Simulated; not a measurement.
Results of a calculation; reference values are marked as such.
Q: The mean radii <r> (bohr) of the occupied orbitals of an atom or ion are listed with their occupations. Level of theory: scalar-relativistic Kohn-Sham, exchange-only LDA, spin-polarised, spherical densities, finite nucleus; Fermi nuclear charge, rms radius of each element as measured or else 0.836 A^(1/3) + 0.57 fm (a radial shooting solver on a logarithmic mesh with Libxc functionals).

orbital  occ.      <r>
1s up       1  0.01088
1s down     1  0.01088
2s up       1  0.04561
2s down     1  0.04561
2p up       3  0.04466
2p down     3  0.04466
3s up       1   0.1184
3s down     1   0.1184
3p up       3   0.1263
3p down     3   0.1263
3d up       5   0.1160
3d down     5   0.1160
4s up       1   0.2532
4s down     1   0.2532
4p up       3   0.2798
4p down     3   0.2798
4d up       5   0.2888
4d down     5   0.2888
4f up       7   0.2763
4f down     7   0.2763
5s up       1   0.5056
5s down     1   0.5056
5p up       3   0.5793
5p down     3   0.5792
5d up       5   0.6619
5d down     5   0.6615
6s up       1    1.084
6s down     1    1.077
6p up       3    1.380
6p down     3    1.357
5f up       7   0.8682
5f down     7   0.8589
7s up       1    2.904
6d up       4    2.299
7p up       1    4.569

Name the element and its charge. Open shells, if any, are filled with parallel spins first.

A: Z = 106, seaborgium, charge 0: Sg in [Rn] 5f14 6d4 7s1 7p1. The 1s radius gives Z: for a bare nucleus <r> = (2 gamma + 1)/(2Z) with gamma = sqrt(1 - (Z/c)^2), 0.0107 bohr for Z = 106, and screening makes it slightly larger (0.01088 here). The occupations add up to 106, and the charge is Z minus that.

The run behind this took 0.49 s (wall time) on one thread (processor not recorded).
